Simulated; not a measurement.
The numbers below are computed, except where a source is named.
Species: Es4+. Configuration: [Rn] 5f9. Level of theory: scalar-relativistic Kohn-Sham, XLYP, spin-polarised, spherical densities, point nucleus; open shells are filled with parallel spins first (spin-orbit coupling, left out, can overturn this in heavy ions) (a radial shooting solver on a logarithmic mesh with Libxc functionals).

Local quantities along the radius. ELF = 1/(1 + alpha^2) is the electron localisation function; alpha = (tau - tau_W)/tau_unif compares the Pauli kinetic energy density with that of the uniform gas (summed over spins). tau is taken from the large components.

```
   r/bohr * ELF (the largest magnitude, 1, reaches the edge; | marks zero)
0.0007859 |                                                      *
0.0009077 |                                                      *
 0.001048 |                                                      *
 0.001211 |                                                      *
 0.001398 |                                                      *
 0.001628 |                                                      *
  0.00188 |                                                      *
 0.002171 |                                                      *
 0.002507 |                                                      *
 0.002895 |                                                      *
 0.003371 |                                                      *
 0.003893 |                                                      *
 0.004496 |                                                      *
 0.005192 |                                                     *
 0.006044 |                                                    *
 0.006981 |                                                   *
 0.008062 |                                                 *
  0.00931 |                                            *
  0.01075 |                                    *
  0.01252 |                           *
  0.01446 |                    *
   0.0167 |                 *
  0.01928 |                   *
  0.02227 |                        *
  0.02592 |                               *
  0.02994 |                                     *
  0.03457 |                                        *
  0.03993 |                                       *
  0.04611 |                                   *
  0.05368 |                          *
    0.062 |                    *
   0.0716 |                   *
  0.08269 |                         *
   0.0955 |                                 *
   0.1112 |                                      *
   0.1284 |                                   *
   0.1483 |                          *
   0.1713 |                 *
   0.1978 |                   *
   0.2302 |                              *
   0.2659 |                                     *
   0.3071 |                                      *
   0.3546 |                              *
   0.4096 |                   *
   0.4768 |                *
   0.5507 |                         *
    0.636 |                                  *
   0.7345 |                                 *
    0.855 |                            *
   0.9875 |                        *
     1.14 |                        *
    1.317 |                            *
    1.521 |                              *
    1.771 |                            *
    2.045 |                      *
    2.362 |            *
    2.727 |    *
     3.15 |*
    3.667 *
    4.235 *
    4.891 *
```

On this mesh the ELF has minima near r = 0.017, 0.072, 0.17, 0.48, 0.99 bohr, which separate the shells, and maxima near 0.035 (0.74), 0.11 (0.70), 0.31 (0.70), 0.64 (0.63), 1.5 (0.57).

Cost: the calculation behind this needed 0.37 s (wall time) on one thread of Arm Neoverse V2. The host was shared with other jobs, which can slow a run.
